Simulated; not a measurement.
Reactions of `FB1B[SiH2]1`.

Computed with an electronic-structure code on PBE0-D4/def2-TZVP structures; ΔE is electronic, products minus reactants. CBS: MP2 limit from def2 TZ/QZ plus the TZ coupled-cluster correction, frozen cores. This one scheme is used for every species, atoms too. Functionals use def2-TZVPP. Open shells (•) are unrestricted, without spin–orbit coupling. Spin–orbit coupling would lower the free atoms: a little for B, F, Si. def2 core potentials past Kr. For Ga, Ge, Te outer-core shells are correlated without core-valence functions, so the limit isn't a true one: a few kJ/mol of doubt a bond, and 10 to 20 or more in all where bonds break to atoms. Scalar relativity is left out up to krypton. One conformer a species, not always the lowest.

```csv
reaction,r2SCAN-D4 (kJ/mol),MP2/CBS(def2) (kJ/mol),PBE-D4 (kJ/mol),CCSD(T)/CBS(def2) (kJ/mol)
`FB1B[SiH2]1` + `CBB(C)[SiH3]` → `[SiH3]B1B[SiH2]1` + `CBB(C)F`,-27,-53,-22,-44
`FB1B[SiH2]1` + `[NH2][GeH3]` → `NB1B[SiH2]1` + `[F][GeH3]`,-38,-36,-39,-34
`FB1B[SiH2]1` + `C[Si](Cl)(Cl)C#N` → `CB1B[SiH2]1` + `N#C[Si](F)(Cl)Cl`,-1,-6,5,-5
`FB1B[SiH2]1` + `C[SiH](N)N` → `NB1[SiH2]B1F` + `C[SiH2]N`,28,43,17,34
`FB1B[SiH2]1` + SiH₄ → `[SiH3]B1B[SiH2]1` + H–F,115,88,105,97
`FB1B[SiH2]1` + `CO[SiH](O)[GaH2]` → `[GaH2][B]1B[SiH2]1` + `CO[SiH](O)F`,-73,-101,-54,-88
`FB1B[SiH2]1` → 2 B• + F• + 3 H• + Si•,2453,2448,2477,2386
`FB1B[SiH2]1` + CH₄ → `CB1B[SiH2]1` + H–F,129,114,122,117
`FB1B[SiH2]1` + `B1C[Te]1` → `B1B[SiH2]1` + `FB1C[Te]1`,15,7,13,11
`FB1B[SiH2]1` + H₂ → `B1B[SiH2]1` + H–F,119,96,112,98
```

Largest T1 diagnostic: 0.018, for `B1C[Te]1`.

Wall times of runs on species here (2 to 15 atoms): PBE-D4/def2-TZVPP single point (23 runs), 0.1 to 9 s each on 2 to 4 threads, plus one NVIDIA H100 GPU for one of the runs; PBE0-D4/def2-TZVP vibrational analysis (21 runs), 0.15 s to 4.7 min each on 2 to 4 threads, plus one NVIDIA H100 GPU for 2 of the runs. They ran on various AMD EPYC and Arm Neoverse processors (where recorded). Some hosts and some GPUs were shared, so the times are rough. The program was a development build.
